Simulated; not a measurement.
`FC[B](Cl)[GaH2]` + H₂O → `OB(Cl)CF` + `[GaH3]` at 500 K and 1 bar (formal hydrolysis of a B–Ga bond).

Computed with an electronic-structure code on PBE0-D4/def2-TZVP structures; ΔE is electronic, products minus reactants. CBS: MP2 limit from def2 TZ/QZ plus the TZ coupled-cluster correction, frozen cores. This one scheme is used for every species. For Ga outer-core shells are correlated without core-valence functions, which leaves a few kJ/mol of doubt a bond. Scalar relativity is left out up to krypton. One conformer a species, not always the lowest.

```csv
species,CCSD(T)/CBS energy (Eh),H − E (kJ/mol),S (J/(mol·K))
`FC[B](Cl)[GaH2]`,-2548.76454,173.1,434.3
H₂O,-76.37941,73.2,206.3
`OB(Cl)CF`,-699.48474,169.9,375.1
`[GaH3]`,-1925.70545,69.3,243.1
```

H − E and S are ideal-gas, rigid-rotor, harmonic terms from PBE0-D4/def2-TZVP, for one conformer and one mirror image of each species. 1 Eh = 2625.50 kJ/mol, R = 8.31446 J/(mol·K).

Problem. By hand: ΔE, ΔH, ΔS and ΔG.

Solution. ΔE = (-699.48474) + (-1925.70545) − (-2548.76454) − (-76.37941) = -0.04624 Eh = -121.4 kJ/mol. Δ(H − E) = 169.9 + 69.3 − 173.1 − 73.2 = -7.1, so ΔH = -128.5 kJ/mol. ΔS = 375.1 + 243.1 − 434.3 − 206.3 = -22.4 J/(mol·K). ΔG = -128.5 − 500 × (-22.4)/1000 = -117.3 kJ/mol.

Problem. By hand: the equilibrium constant, and the temperature at which ΔG would vanish if ΔH and ΔS stayed fixed.

Solution. log₁₀ K = −ΔG/(RT ln 10) = 12.3. ΔG = 0 at ΔH/ΔS = 5737 K, far beyond where these terms or the molecules hold.

ΔH outweighs TΔS. A doubt of 5 kJ/mol in ΔE shifts log₁₀ K by 0.5 here. Other conformers and mirror images would add mixing entropy, several J/(mol·K) or more a flexible species. Modes under 60 cm⁻¹, often nearly free rotors, make the harmonic entropy too high. These are equilibria of isolated gas molecules and say nothing of rates. Largest T1 diagnostic: 0.013 (customary marks: 0.02 for closed shells, 0.045 for open ones).

Wall-clock times of runs on species here (3 to 9 atoms): PBE0-D4/def2-TZVP relaxation (4 runs), 0.8 to 96 s each; PBE0-D4/def2-TZVP vibrational analysis (4 runs), 0.8 s to 5.1 min each. They ran on 2 to 4 threads of Arm Neoverse V2 or Intel Xeon at 2.5 GHz (where recorded). Some hosts were shared with other jobs. The program was a development build.
